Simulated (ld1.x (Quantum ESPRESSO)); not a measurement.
**Building the PAW potential for Br (Z = 35) (PBE, scalar-relativistic).**

ld1.x (Quantum ESPRESSO) 7.5 input, shortened:

```
&input
   title='Br', zed=35., rel=1, dft='PBE', iswitch=3,
   config='[Ar] 3d10 4s2 4p4'
 /
 &inputp
   pseudotype=3, lpaw=.true., tm=.true., lloc=-1, rcloc=0.65,
   nlcc=.true., rcore=0.55,
   which_augfun='PSQ', rmatch_augfun_nc=.true.
 /
6
4S  1  0   2.00   0.00  1.00  1.35  0.0
4S  1  0   0.00  -0.80  1.00  1.35  0.0
4P  2  1   4.00   0.00  0.95  1.25  0.0
4P  2  1   0.00  -0.85  0.95  1.25  0.0
3D  3  2  10.00   0.00  0.65  0.75  0.0
3D  3  2   0.00  -4.95  0.65  0.75  0.0
 &test
   configts(1)='3d10 4s2 4p4'
 /
```

All-electron outer shells of the reference configuration (PBE, scalar-relativistic, ld1.x):

```csv
shell,level (eV),outermost node (bohr),outermost maximum (bohr)
3p,-184.71,0.21,0.48
3d,-77.92,–,0.43
4s,-30.40,0.67,1.41
4p,-17.47,0.70,1.62
```

(1) Is a potential produced?

## Answers

(1) No. ld1.x (Quantum ESPRESSO) 7.5 stopped with "compute_chi: chi too large beyond r_c": the function χ = (ε − T − V_loc)φ does not vanish beyond the cutoff radius.

Time and hardware: the calculation behind this lasted 0.12 s of wall time on one thread (processor not recorded).
